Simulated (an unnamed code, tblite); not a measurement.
Spin states of Cr(CO)6 (CrC6O6), formally d⁶, each relaxed with PBE-D4/def2-SVP in the unnamed code. Electronic energies in the gas phase.

The xTB rows come from tblite.

Singlet geometry (Oh within 0.1 Å):

```xyz
13

Cr    0.002    0.000   -0.001
C     0.991    0.882   -1.354
O     1.593    1.424   -2.180
C    -0.989   -0.881    1.351
O    -1.597   -1.420    2.176
C    -0.485   -1.352   -1.234
O    -0.785   -2.179   -1.986
C     0.485    1.351    1.235
O     0.779    2.177    1.990
C    -1.538    0.991   -0.481
O    -2.481    1.597   -0.773
C     1.542   -0.992    0.481
O     2.483   -1.598    0.775
```

Triplet geometry (Cs within 0.1 Å):

```
atom    x (Å)    y (Å)    z (Å)
 Cr1   0.0459  -0.1424  -0.1048
  C2  -0.4308   2.0794   0.7881
  O3  -0.7929   2.3653   1.8512
  C4   0.4566  -1.8011  -0.9457
  O5   0.6943  -2.8295  -1.4207
  C6   1.6719   0.6462  -0.7528
  O7   2.6730   1.0822  -1.1357
  C8  -1.6301  -0.6111   0.6888
  O9  -2.6506  -0.9118   1.1475
 C10  -1.0329   0.3899  -1.5992
 O11  -1.6966   0.6638  -2.5070
 C12   1.0362  -0.3848   1.5124
 O13   1.6561  -0.5461   2.4778
```

Run but left out: HF/STO-3G, HF/def2-TZVP (singlet: restricted singlet, unstable in another Hartree–Fock run and untested here); HF/def2-SVP, MP2/def2-SVP (singlet: restricted singlet, unstable towards broken spin symmetry).

Only these spin states were relaxed. A quintet, which d6 allows, wasn't run and may lie lower.

```csv
level,triplet − singlet (kcal/mol),lowest of these,remarks
GFN1-xTB,56.7,singlet,–
GFN2-xTB,57.4,singlet,–
PBE-D4/def2-TZVP,65.3,singlet,restricted SCF unstable in HF (singlet)
r2SCAN-D4/def2-TZVP,63.3,singlet,restricted SCF unstable in HF (singlet)
r2SCANh-D4/def2-TZVP,61.9,singlet,restricted SCF unstable in HF (singlet)
PBE0-D4/def2-TZVP,61.8,singlet,restricted SCF unstable in HF (singlet)
```

```csv
state,donor atoms,mean metal–ligand distance (Å),range (Å),Mulliken spin on the metal (PBE0)
singlet,6,1.894,1.89–1.89,0
triplet,6,2.001,1.90–2.44,1.74
```

⟨S²⟩ at PBE0-D4/def2-TZVP: singlet 0.00 (pure 0.00), triplet 2.04 (pure 2.00).

Change of the triplet − singlet gap on mixing in exact exchange, in kcal/mol: PBE to PBE0 (25 % exact exchange) -3.5; r2SCAN to r2SCANh (10 % exact exchange) -1.4.

The xTB methods have no spin-polarisation term.

Wall time of the runs with 13 atoms in the input: PBE-D4/def2-TZVP single point in the unnamed code (2 runs), 11 to 19 s each on 4 threads; r2SCAN-D4/def2-TZVP single point in the unnamed code (2 runs), 14 to 32 s each on 4 threads; r2SCANh-D4/def2-TZVP single point in the unnamed code (2 runs), 32 to 82 s each on 4 threads; PBE-D4/def2-SVP relaxation in the unnamed code (2 runs), 14 s to 3.5 min each on 4 threads; PBE0-D4/def2-TZVP single point in the unnamed code (2 runs), 18 s to 3.7 min each on 4 threads. They ran on Intel Xeon Platinum 8259CL. The hosts were shared, so the times are rough. The unnamed code was a development build.
